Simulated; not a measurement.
Reactions of `Cl[SiH2][S][GeH3]`.

Program: an electronic-structure code. Geometries: PBE0-D4/def2-TZVP. ΔE: electronic, gas phase. CCSD(T)/CBS adds triple-zeta CCSD(T) − MP2 to the extrapolated MP2 energy (def2 sets, frozen cores). This one scheme is used for every species. DFT in def2-TZVPP. Elements past krypton have def2 core potentials. For Ge, I, Se outer-core shells are correlated without core-valence functions, which leaves a few kJ/mol of doubt a bond. Scalar relativity is left out up to krypton. Each species was taken in one conformer, which may not be the lowest.

```tsv
reaction	B2PLYP (kcal/mol)	MP2/CBS(def2) (kcal/mol)
`Cl[SiH2][S][GeH3]` + CH₃OH → `CO[SiH2][S][GeH3]` + HCl	-0.9	0.1
`Cl[SiH2][S][GeH3]` + `NC(=O)S` → `O=C(S)[NH][GeH3]` + `S[SiH2]Cl`	4.6	5.8
`Cl[SiH2][S][GeH3]` → `[SH][GeH3]` + `[SiH]Cl`	59.5	68.7
`Cl[SiH2][S][GeH3]` + HI → `Cl[SiH2]I` + `[SH][GeH3]`	-4.8	-5.0
`Cl[SiH2][S][GeH3]` + H₂Se → `Cl[SiH2][SeH]` + `[SH][GeH3]`	1.0	2.0
`Cl[SiH2][S][GeH3]` + `C[O][AlH2]` → `C[O][AlH][GeH3]` + `S[SiH2]Cl`	3.7	6.1
`Cl[SiH2][S][GeH3]` → `S[SiH2]Cl` + `[GeH2]`	49.1	57.1
`Cl[SiH2][S][GeH3]` + `C[SeH]` → `C[Se][SiH2]Cl` + `[SH][GeH3]`	-0.6	-0.3
`Cl[SiH2][S][GeH3]` + NH₃ → `N[SiH2][S][GeH3]` + HCl	9.7	10.8
`Cl[SiH2][S][GeH3]` + `C=CCN` → `C=CCN[SiH2]Cl` + `[SH][GeH3]`	-3.2	-1.2
```

Give the CCSD(T)/CBS values in the same order. (Best estimate.)

Computed: -0.6, 5.2, 62.8, -4.4, 1.7, 3.9, 52.1, -0.4, 10.0, -1.9 kcal/mol.

Largest T1 diagnostic: 0.015, for `NC(=O)S`.

Wall-clock times of runs on species here (2 to 14 atoms): PBE0-D4/def2-TZVPP single point (22 runs), 0.2 to 17 s each on 2 to 4 threads, plus one NVIDIA H100 GPU for 2 of the runs; PBE0-D4/def2-TZVP vibrational analysis (19 runs), 1.5 s to 6.4 min each on 2 to 4 threads. They ran on various AMD EPYC and Arm Neoverse processors (where recorded). Some hosts and some GPUs were shared, so the times are rough. The program was a development build.
